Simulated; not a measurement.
B2C4, relaxed as a singlet with RKS r2SCAN-D4/def2-SVP, starting from the GFN1-xTB geometry. Force threshold 0.02 eV/Å.

The restricted singlet is unstable towards broken spin symmetry in Hartree–Fock (as tested in another run); at r2SCAN-D4/def2-SVP this wasn't settled. Another isomer (singlet) lies 1.93 eV lower at PBE0-D4/def2-TZVP; other spin states weren't run for this one.

Start:

```
atom    x (Å)    y (Å)    z (Å)
  B1  -0.7021   0.0566   1.0136
  B2   0.5143  -0.8871   0.6869
  C3  -1.1451   0.2341  -0.5405
  C4  -0.0148  -0.5445  -0.8025
  C5   1.2385   0.1788  -0.3039
  C6   0.1091   0.9621  -0.0536
```

```csv
step,energy (eV),largest force component (eV/Å),SCF passes
1,-5480.9776,1.978,33
2,-5481.2657,0.893,35
3,-5481.3707,0.475,42
4 (rejected),-5481.3604,1.218,40
5,-5481.4151,0.176,35
6,-5481.4159,0.432,34
7,-5481.4232,0.059,34
8,-5481.4235,0.017,35
```

Force components are those of the run's own axes.

End:

Cartesian coordinates in Å:
```
B -0.837 -0.136 0.886
B 0.652 -0.681 0.785
C -1.137 0.395 -0.519
C -0.066 -0.573 -0.746
C 1.240 0.063 -0.419
C 0.147 0.931 0.012
```

Bonds formed: B1–C4, B2–C6 (atoms count from 1).

No frequencies were taken in this run, so the end may be a saddle point.

Run time 11 s (4 threads of Arm Neoverse V2 on a shared host).
